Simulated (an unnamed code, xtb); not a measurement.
## Two isomers of C4H8AlN

Structure X: `C[CH2][AlH][CH2]C#N`, a singlet. Structure Y: `[CH3][Al]([CH3])[CH2]C#N`, a singlet. Both are isolated molecules in the gas phase, relaxed with PBE0-D3(BJ)/def2-SVP; each stands in its lowest conformer found.

Problem. Estimate which is lower in electronic energy at CCSD(T)/def2-SVP + ΔMP2/def2-TZVPP, and by roughly how much.

Solution. The CCSD(T)/def2-SVP + ΔMP2/def2-TZVPP calculation puts structure Y lower, by 14.6 kcal/mol.

The same difference at several levels:

| level | geometry | E(Y) − E(X) (kcal/mol) | departure from the last row (kcal/mol) | job, with rough time for the two |
| --- | --- | --- | --- | --- |
| PBE0-D3(BJ)/def2-SVP | PBE0-D3(BJ)/def2-SVP | −13.2 | +1.4 | optimisation, 9.7 min |
| HF/def2-SVP | PBE0-D3(BJ)/def2-SVP | −12.1 | +2.5 | part of the CCSD(T) run |
| MP2/def2-SVP | PBE0-D3(BJ)/def2-SVP | −12.3 | +2.3 | part of the CCSD(T) run |
| CCSD(T)/def2-SVP | PBE0-D3(BJ)/def2-SVP | −11.5 | +3.1 | single point |
| CCSD(T)/def2-SVP + ΔMP2/def2-TZVPP | PBE0-D3(BJ)/def2-SVP | −14.6 |  | single point, 2.2 min |

As drawn, Y has 1 C–Al, 1 C–H in place of 1 C–C, 1 Al–H.

The levels shown agree on the order. The largest departure from CCSD(T)/def2-SVP + ΔMP2/def2-TZVPP is that of CCSD(T)/def2-SVP, 3.1 kcal/mol. Levels run at GFN2-xTB geometries aren't shown. The last row adds to CCSD(T) the change of the MP2 difference between the two basis sets, here −3.1 kcal/mol, a large step that makes the value less sure.

With thermal terms from frequencies at re-optimised GFN2-xTB minima (ideal gas, soft modes damped towards free rotors, one conformer each, 298.15 K, 1 atm): the zero-point term adds −0.6 kcal/mol; ΔH is −14.5 and ΔG −16.2 kcal/mol.

The correlated steps freeze 10 core orbitals. Codes used: unnamed code, xtb 6.7.1; the last row on 2 threads of AMD EPYC (Zen 3) on a shared host.

Wall times with 14 atoms in the input: unnamed code (10 runs), 0.59 s to 5.5 min each. They ran on 2 threads of AMD EPYC (Zen 3). Each time covers all that its run computed. The machines were shared with other jobs. The unnamed code was a development build.
